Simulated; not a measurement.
`F[C@H]1C[C@@H]1[GeH3]` + H–F → `[F][GeH3]` + `FC1CC1`  (ligand exchange at a Ge–C bond)

Program: an electronic-structure code. Geometries: PBE0-D4/def2-TZVP. ΔE: electronic, gas phase. CCSD(T)/CBS adds triple-zeta CCSD(T) − MP2 to the extrapolated MP2 energy (def2 sets, frozen cores). This one scheme is used for every species. DFT in def2-TZVPP. B3LYP here is the variant with VWN-RPA as its local correlation; programs differ in this. For Ge outer-core shells are correlated without core-valence functions, which leaves a few kJ/mol of doubt a bond. Scalar relativity is left out up to krypton.

CCSD(T)/CBS gives -56.9 kJ/mol.

Task: Another level gave -72.5 kJ/mol. Which?
A. MP2/def2-TZVPP
B. B3LYP/def2-TZVPP
C. r2SCAN-D4/def2-TZVPP
D. PBE0/def2-TZVPP

Result: C. r2SCAN-D4 -72.5, PBE0 -68.5, MP2/def2-TZVPP -56.7, B3LYP -84.0 kJ/mol.

Largest T1 diagnostic among the species: 0.012.

In def2-TZVPP, CCSD(T) changes the Hartree–Fock value by +35.7 kJ/mol (the triples alone add +3.8 kJ/mol) and MP2 changes it by +39.9 kJ/mol. The D4 term adds +10.2 kJ/mol with B3LYP and +5.7 kJ/mol with PBE0; it sums over pairs of atoms, weighted by their polarisabilities, and B3LYP, whose exchange is more repulsive, gets the larger term.

CCSD(T)/CBS has its own doubt, a few kJ/mol and more with outer-core shells, so smaller differences from it don't rank the levels.

Wall times of runs on species here (2 to 12 atoms): PBE0-D4/def2-TZVPP single point (4 runs), 0.15 to 3.8 s each on 2 to 4 threads; PBE0-D4/def2-TZVP vibrational analysis (3 runs), 1.2 to 61 s each on 2 threads. The processor was Arm Neoverse V1 (where recorded). Some hosts were shared with other jobs. The program was a development build.
